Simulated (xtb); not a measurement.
xtb input (GFN2-xTB):

```bash
xtb mol.xyz --gfn 2 --sp --chrg 0 --uhf 1
```
mol.xyz:
```
6

C     -0.76620736     0.74042944     0.67423054
C      0.14821181     0.33594773    -0.16934856
O      0.52424157    -0.95057406    -0.42524233
H     -1.20617544     1.65582318     1.02155770
H      0.72267381     1.03371630    -0.77663788
H     -0.00245760    -1.54321003     0.12772692
```

Output:

```
           -------------------------------------------------
          |                Calculation Setup                |
           -------------------------------------------------

           -------------------------------------------------
          |                 G F N 2 - x T B                 |
           -------------------------------------------------

        Reference                      10.1021/acs.jctc.8b01176
      * Hamiltonian:
        H0-scaling (s, p, d)           1.850000    2.230000    2.230000
        zeta-weighting                 0.500000
      * Dispersion:
        s8                             2.700000
        a1                             0.520000
        a2                             5.000000
        s9                             5.000000
      * Repulsion:
        kExp                           1.500000    1.000000
        rExp                           1.000000
      * Coulomb:
        alpha                          2.000000
        third order                    shell-resolved
        anisotropic                    true
        a3                             3.000000
        a5                             4.000000
        cn-shift                       1.200000
        cn-exp                         4.000000
        max-rad                        5.000000

          ...................................................
          :                      SETUP                      :
          :.................................................:
          :  # basis functions                  15          :
          :  # atomic orbitals                  15          :
          :  # shells                            9          :
          :  # electrons                        17          :
          :  max. iterations                   250          :
          :  Hamiltonian                  GFN2-xTB          :
          :  restarted?                      false          :
          :  GBSA solvation                  false          :
          :  PC potential                    false          :
          :  electronic temp.          300.0000000     K    :
          :  accuracy                    1.0000000          :
          :  -> integral cutoff          0.2500000E+02      :
          :  -> integral neglect         0.1000000E-07      :
          :  -> SCF convergence          0.1000000E-05 Eh   :
          :  -> wf. convergence          0.1000000E-03 e    :
          :  Broyden damping             0.4000000          :
          :  net charge                          0          :
          :  unpaired electrons                  1          :
          ...................................................

 iter      E             dE          RMSdq      gap      omega  full diag
   1     -9.8404636 -0.984046E+01  0.500E+00    4.25       0.0  T
   2     -9.8455447 -0.508118E-02  0.314E+00    3.78       1.0  T
   3     -9.8350041  0.105406E-01  0.187E+00    4.33       1.0  T
   4     -9.8511191 -0.161150E-01  0.351E-01    3.93       1.0  T
   5     -9.8513139 -0.194794E-03  0.982E-02    3.97       1.0  T
   6     -9.8513149 -0.976622E-06  0.204E-02    3.97       2.0  T
   7     -9.8513152 -0.260138E-06  0.104E-02    3.97       3.9  T
   8     -9.8513158 -0.603694E-06  0.103E-03    3.97      39.7  T
   9     -9.8513158 -0.124634E-08  0.287E-04    3.97     142.3  T
  10     -9.8513158 -0.148844E-09  0.132E-04    3.97     308.8  T

   *** convergence criteria satisfied after 10 iterations ***

         #    Occupation            Energy/Eh            Energy/eV
      -------------------------------------------------------------
         1        2.0000           -0.7070922             -19.2410
       ...           ...                  ...                  ...
         3        2.0000           -0.6019912             -16.3810
         4        2.0000           -0.5442403             -14.8095
         5        2.0000           -0.5139049             -13.9841
         6        2.0000           -0.5121728             -13.9369
         7        2.0000           -0.4707294             -12.8092
         8        2.0000           -0.3884004             -10.5689
         9        1.0000           -0.3349957              -9.1157 (HOMO)
        10                         -0.1890282              -5.1437 (LUMO)
        11                          0.0627156               1.7066
        12                          0.1380054               3.7553
        13                          0.2106096               5.7310
        14                          0.3131384               8.5209
        15                          0.7051989              19.1894
      -------------------------------------------------------------
                  HL-Gap            0.1459675 Eh            3.9720 eV
             Fermi-level           -0.3118550 Eh           -8.4860 eV

 SCC (total)                   0 d,  0 h,  0 min,  0.003 sec
 SCC setup                      ...        0 min,  0.000 sec (  5.186%)
 Dispersion                     ...        0 min,  0.000 sec (  1.488%)
 classical contributions        ...        0 min,  0.000 sec (  0.840%)
 integral evaluation            ...        0 min,  0.000 sec ( 11.965%)
 iterations                     ...        0 min,  0.001 sec ( 50.905%)
 molecular gradient             ...        0 min,  0.001 sec ( 25.290%)
 printout                       ...        0 min,  0.000 sec (  3.903%)

         :::::::::::::::::::::::::::::::::::::::::::::::::::::
         ::                     SUMMARY                     ::
         :::::::::::::::::::::::::::::::::::::::::::::::::::::
         :: total energy              -9.732573958025 Eh    ::
         :: gradient norm              0.021584547226 Eh/a0 ::
         :: HOMO-LUMO gap              3.971978665480 eV    ::
         ::.................................................::
         :: SCC energy                -9.851315702316 Eh    ::
         :: -> isotropic ES            0.020039036379 Eh    ::
         :: -> anisotropic ES          0.002074908743 Eh    ::
         :: -> anisotropic XC          0.004231426479 Eh    ::
         :: -> dispersion             -0.001692391175 Eh    ::
         :: repulsion energy           0.118741744291 Eh    ::
         :: add. restraining           0.000000000000 Eh    ::
         :: total charge               0.000000000000 e     ::
         :::::::::::::::::::::::::::::::::::::::::::::::::::::

           -------------------------------------------------
          |                Property Printout                |
           -------------------------------------------------

    * Orbital Energies and Occupations

         #    Occupation            Energy/Eh            Energy/eV
      -------------------------------------------------------------
         1        2.0000           -0.7070922             -19.2410
         2        2.0000           -0.6311818             -17.1753
         3        2.0000           -0.6019912             -16.3810
         4        2.0000           -0.5442403             -14.8095
         5        2.0000           -0.5139049             -13.9841
         6        2.0000           -0.5121728             -13.9369
         7        2.0000           -0.4707294             -12.8092
         8        2.0000           -0.3884004             -10.5689
         9        1.0000           -0.3349957              -9.1157 (HOMO)
        10                         -0.1890282              -5.1437 (LUMO)
        11                          0.0627156               1.7066
        12                          0.1380054               3.7553
        13                          0.2106096               5.7310
        14                          0.3131384               8.5209
        15                          0.7051989              19.1894
Note: The following floating-point exceptions are signalling: IEEE_DENORMAL
normal termination of xtb
      -------------------------------------------------------------
                  HL-Gap            0.1459675 Eh            3.9720 eV
             Fermi-level           -0.3118550 Eh           -8.4860 eV

     #   Z          covCN         q      C6AA      α(0)
     1   6 C        1.908    -0.157    35.580     9.633
     2   6 C        2.759     0.107    25.616     8.288
     3   8 O        1.658    -0.380    20.472     6.108
     4   1 H        0.926     0.061     2.187     2.312
     5   1 H        0.925     0.068     2.111     2.272
     6   1 H        0.805     0.302     0.716     1.329

 Mol. C6AA /au·bohr⁶  :        371.375145
 Mol. C8AA /au·bohr⁸  :       8556.044768
 Mol. α(0) /au        :         29.943418

Wiberg/Mayer (AO) data.
largest (>0.10) Wiberg bond orders for each atom

 ---------------------------------------------------------------------------
     #   Z sym  total        # sym  WBO       # sym  WBO       # sym  WBO
 ---------------------------------------------------------------------------
     1   6 C    3.182 --     2 C    1.973     4 H    0.973     3 O    0.152
     2   6 C    3.940 --     1 C    1.973     3 O    1.068     5 H    0.891
     3   8 O    2.127 --     2 C    1.068     6 H    0.891     1 C    0.152
     4   1 H    0.996 --     1 C    0.973
     5   1 H    0.988 --     2 C    0.891
     6   1 H    0.909 --     3 O    0.891
 ---------------------------------------------------------------------------

Topologies differ in total number of bonds
Writing topology from bond orders to xtbtopo.mol

molecular dipole:
                 x           y           z       tot (Debye)
 q only:       -0.168      -0.025       0.163
   full:       -0.233       0.058       0.218       0.824
molecular quadrupole (traceless):
                xx          xy          yy          xz          yz          zz
 q only:       -1.166       1.145       2.104       0.267      -1.332      -0.938
  q+dip:       -1.401       1.248       2.617      -0.555      -1.561      -1.216
   full:       -1.624       1.604       2.946       0.139      -1.886      -1.323

           -------------------------------------------------
          | TOTAL ENERGY               -9.732573958025 Eh   |
          | GRADIENT NORM               0.021584547226 Eh/α |
          | HOMO-LUMO GAP               3.971978665480 eV   |
           -------------------------------------------------

------------------------------------------------------------------------
------------------------------------------------------------------------
 total:
 SCF:
```
